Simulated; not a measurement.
Tuning the range parameter of LC-ωPBE so that −HOMO meets the ionisation energy; basis def2-SVP. System: `Cc1csc(-c2sc(-c3sc(-c4sccc4C)cc3C)cc2C)c1`. Charge 0, multiplicity 1. Geometry: r2SCAN-D4/def2-SVP. The ionised state is a doublet.

Geometry of the singlet:

```xyz
42

C     4.136   -3.010    5.347
C     4.026   -2.840    3.861
C     4.916   -3.363    2.945
S     4.489   -2.982    1.321
C     3.072   -2.090    1.833
C     2.179   -1.442    0.904
S     0.866   -0.485    1.548
C     0.278   -0.068   -0.043
C    -0.887    0.749   -0.255
S    -1.486    0.933   -1.887
C    -2.791    1.976   -1.379
C    -3.747    2.536   -2.302
S    -5.003    3.582   -1.675
C    -5.678    3.820   -3.239
C    -4.978    3.132   -4.199
C    -3.872    2.392   -3.687
C    -2.970    1.567   -4.555
C    -2.738    2.147    0.000
C    -1.680    1.468    0.647
C    -1.457    1.531    2.128
C     1.089   -0.659   -1.006
C     2.160   -1.430   -0.495
C     3.144   -2.138   -1.376
C     2.982   -2.117    3.220
H     4.221   -2.035    5.854
H     5.017   -3.610    5.618
H     3.244   -3.512    5.757
H     5.806   -3.962    3.144
H    -6.556    4.454   -3.363
H    -5.242    3.147   -5.259
H    -1.924    1.915   -4.510
H    -3.297    1.619   -5.604
H    -2.968    0.506   -4.255
H    -3.462    2.763    0.540
H    -1.591    0.546    2.605
H    -0.437    1.870    2.374
H    -2.168    2.229    2.594
H     0.915   -0.530   -2.077
H     3.175   -3.221   -1.168
H     2.879   -2.003   -2.434
H     4.169   -1.756   -1.233
H     2.169   -1.628    3.763
```

Single mean-field runs in def2-SVP are fitted with def2-universal-jkfit.

```tsv
ω (1/bohr)	HOMO (eV)	LUMO (eV)	vertical IE (eV)	HOMO + IE (eV)
0.1	-5.62	-1.15	6.12	0.50
0.15	-6.07	-0.78	6.25	0.18
0.2	-6.44	-0.53	6.37	-0.06
0.3	-6.96	-0.26	6.56	-0.40
```

(1) Where does the tuning condition hold?

Results:

(1) Near ω = 0.19 bohr⁻¹, by linear interpolation.

Run times: 8 timed runs behind this (inputs of 42 atoms) needed 3.7 to 6.5 s of wall time each (median 5 s), on one NVIDIA H100 GPU, with 2 threads of AMD EPYC 7R13. Launch command: `dft run in.yaml --threads 2 --pin off --events-out ev --progress --plain --max-ram 20480MiB --backend cuda --devices 0, --max-vram 18GiB`. The hosts and some GPUs were shared, so the times are rough. The program was a development build.
